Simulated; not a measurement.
Saddle point of CH4AlCl2F, singlet (CH₃AlCl₂ ([CH3][Al]([Cl])[Cl]) + HF → AlCl₂F ([F][Al]([Cl])[Cl]) + CH₄; bonds formed: C2–H5; dative contacts that become bonds: Al1–F6; bonds broken: Al1–C2, H5–F6), PBE0-D4/def2-TZVP structure:

Al1  (-0.090, -0.984, 0.298)
C2  (-0.281, 0.998, -0.124)
Cl3  (-1.268, -2.275, -0.847)
Cl4  (0.260, -1.460, 2.302)
H5  (1.037, 0.224, -0.557)
F6  (1.562, -0.701, -0.574)
H7  (-0.456, 1.457, 0.852)
H8  (-1.189, 1.058, -0.729)
H9  (0.425, 1.683, -0.622)
(Å)

Energies are electronic, without zero-point energy. Barriers and step energies count from the start structure reached by relaxing down the imaginary mode; all methods use the PBE0-D4 structures, on which another method's saddle can fall below an end. Program: an electronic-structure code. Basis: def2-TZVPP, with def2-QZVPP for the basis limit. Cores are frozen in the correlated methods. B3LYP uses VWN-RPA correlation. Extrapolation: Hartree–Fock as exp(−7.88 √X), correlation as X^−2.97.

```
      method  barrier (kcal/mol)  step energy (kcal/mol)
       SPW92               -2.31                  -32.33
      PBE-D4                2.23                  -33.72
     BLYP-D4                4.49                  -36.03
   r2SCAN-D4                3.20                  -35.61
      B97M-V                6.73                  -35.84
     PBE0-D4                4.47                  -33.71
    B3LYP-D4                5.96                  -35.89
  r2SCAN0-D4                4.98                  -35.16
    BHLYP-D4                   ?                  -36.23
CAM-B3LYP-D4                5.77                  -35.75
     wB97X-V                6.17                  -34.91
     wB97M-V                   ?                  -34.34
      B2PLYP                6.51                  -35.86
    PBE-QIDH                5.96                  -34.40
  RPA on PBE                   ?                  -34.61
          HF               15.49                  -37.10
         MP2                6.18                  -35.12
        CCSD                8.60                  -35.13
     CCSD(T)                7.20                  -34.84
```

(1) Fill in the withheld barriers. (To be estimated.)

T1 diagnostic: at most 0.010.

Answers

(1) By the calculation: BHLYP-D4 8.66; wB97M-V 6.30; RPA on PBE 7.06 kcal/mol. Each is the energy of the saddle less that of the start structure, by the same method.

For comparison, the barrier by CCSD(T) at an estimated basis limit (MP2 extrapolated from triple and quadruple zeta, plus CCSD(T) − MP2 in triple zeta) is 7.15 kcal/mol.

Labels in which every atom is bracketed show which atoms are joined, not bond orders.

For scale, one of the runs: CCSD(T)/def2-TZVPP, 244 basis functions, launched by `dft run in.yaml --threads 4 --pin off --events-out ev --progress --plain --max-ram 9574MiB`. Hardware: 4 CPU threads of an Arm Neoverse V1, shared host. Wall time 2.4 min; peak host memory 4.6 GiB.
